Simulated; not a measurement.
Results of a calculation; reference values are marked as such.
Bk4+, configuration [Rn] 5f7. Level of theory: Dirac Kohn-Sham, BLYP, spin-unpolarised, spherical densities, point nucleus; open shells fill j = l - 1/2 first (a radial shooting solver on a logarithmic mesh with Libxc functionals).

Spin-orbit splittings of the eigenvalues, e(l+1/2) - e(l-1/2), with zeta = 2 splitting/(2l+1) and mean radii in bohr:

shell  occ.  splitting (eV)  zeta (eV)  <r> j=l-1/2  <r> j=l+1/2
2p        6            5004       3336      0.04175      0.05270
3p        6            1169      779.4       0.1270       0.1467
3d       10           229.3      91.74       0.1260       0.1317
4p        6           312.9      208.6       0.2909       0.3288
4d       10           56.35      22.54       0.3234       0.3344
4f       14           15.33      4.380       0.3190       0.3243
5p        6           78.99      52.66       0.6212       0.7010
5d       10           11.81      4.724       0.7710       0.7982
5f        7           1.675     0.4785        1.107        1.133
6p        6           13.90      9.265        1.428        1.644

The run behind this needed 0.25 s of wall time on one thread (processor not recorded).
